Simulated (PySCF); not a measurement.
Sc2(mu-Cl)2(Cl)4 (Cl6Sc2), SMILES [Cl][Sc]([Cl])[Cl].[Cl][Sc]([Cl])[Cl] (of the two monomers; the molecule is their bridged dimer), neutral, multiplicity 1.

The structure is a stationary point at B3LYP-D3(BJ)/def2-SVP.

Two levels are set side by side: TDA-PBE/def2-SVPD (PySCF) and TDA-CAM-B3LYP/def2-SVPD (PySCF). Vertical, same geometry. The lowest singlet is HOMO→LUMO 100 % with PBE and HOMO→LUMO 79 %, HOMO−1→LUMO+3 16 % with the other functional; states are paired by order. Differences are taken from unrounded values.

| quantity | TDA-CAM-B3LYP |
|---|---|
| lowest singlet excitation (eV) | 5.01 |
| lowest triplet excitation (TDA) (eV) | 4.97 |

**Question.** What does TDA-PBE give, and how far is it from TDA-CAM-B3LYP? (The exact figures need the calculation; the answer reports its results.)

**Answer.** 
| quantity | TDA-PBE | TDA-PBE minus TDA-CAM-B3LYP |
|---|---|---|
| lowest singlet excitation (eV) | 3.61 | -1.40 |
| lowest triplet excitation (TDA) (eV) | 3.60 | -1.37 |

A lower first singlet is the usual sign of a functional without exact exchange. Differences between two approximate levels are no errors against the true value.

Rough cost on one machine, each run with all the roots and properties that it gave: TDA-CAM-B3LYP against TDA-PBE about 4 times.
